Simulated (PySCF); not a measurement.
Compound: In(THF)H3, C4H11InO.
SMILES: `[H][In]([H])([H])<-[O]1CCCC1`

The calculation used TDDFT CAM-B3LYP/def2-SVPD, vertical, gas phase, core orbitals frozen in the response, def2 core potentials past Kr (PySCF). One conformer (not necessarily the lowest) at the PBE0-D3(BJ)/def2-SVP geometry, without solvent, vibrations or thermal averaging. Spin–orbit coupling is left out.

Q: What does the calculation give for the low-lying excited states?

A: 

```
state  E (eV)  E (hartree)       f  |μ| (D)   main configurations (H = HOMO, L = LUMO)
   S1    5.93       0.2179  0.0030     0.37                                  H→L (92%)
   S2    6.06       0.2228  0.0031     0.37                                H-1→L (92%)
   S3    6.98       0.2564   0.159     2.45                                H→L+1 (86%)
   S4    7.13       0.2621   0.192     2.67                              H-1→L+1 (85%)
   S5    7.53       0.2768   0.019     0.81    H→L+3 (34%), H-1→L+5 (31%), H→L+6 (18%)
   S6    7.63       0.2806  0.0071     0.50                                H-2→L (76%)
   S7    8.05       0.2958   0.092     1.73                   H→L+5 (51%), H→L+2 (20%)
   S8    8.09       0.2975   0.110     1.89    H-1→L+5 (26%), H→L+3 (18%), H→L+2 (13%)
   S9    8.12       0.2985   0.063     1.43    H→L+5 (34%), H-1→L+5 (16%), H→L+2 (11%)
  S10    8.18       0.3008   0.223     2.68  H-1→L+3 (42%), H→L+2 (17%), H-1→L+6 (16%)
```

Triplets, Tamm–Dancoff:

| state | E (eV) | λ (nm) | main configurations (H = HOMO, L = LUMO) |
| --- | --- | --- | --- |
| T1 | 5.49 | 225.9 | H→L (88%) |
| T2 | 5.59 | 221.9 | H-1→L (88%) |
| T3 | 6.33 | 195.8 | H→L+1 (45%), H→L+7 (22%), H→L+2 (12%) |
| T4 | 6.42 | 193.0 | H-1→L+1 (45%), H-1→L+7 (14%), H-1→L+2 (11%) |

The lowest singlet comes at 209 nm (572 kJ/mol) in the ultraviolet; it is very weak; its leading configuration is HOMO→LUMO (92%). The strongest level in the table is S10 at 8.18 eV (151 nm, f = 0.223). It is the last of those listed, so stronger ones may follow. Löwdin shares by element: HOMO hydrogen 55% or more, indium 39%; LUMO indium 50%, hydrogen 20% or more (atoms not listed hold the other 29%). The listed states span 2.26 eV, and the widest gap between neighbours is 0.91 eV (S2 to S3). Of the 10 states listed, 7 reach f = 0.01 and none stays under 0.0005. Only the lowest 10 singlets were computed, as vertical energies without vibronic structure.

The run took 66 s (grids of density and orbitals included) on one thread of an Arm Neoverse V1, no GPU, shared host with 32 logical CPUs at a one-minute load of 16, and the process peaked at 1.2 GiB of memory.
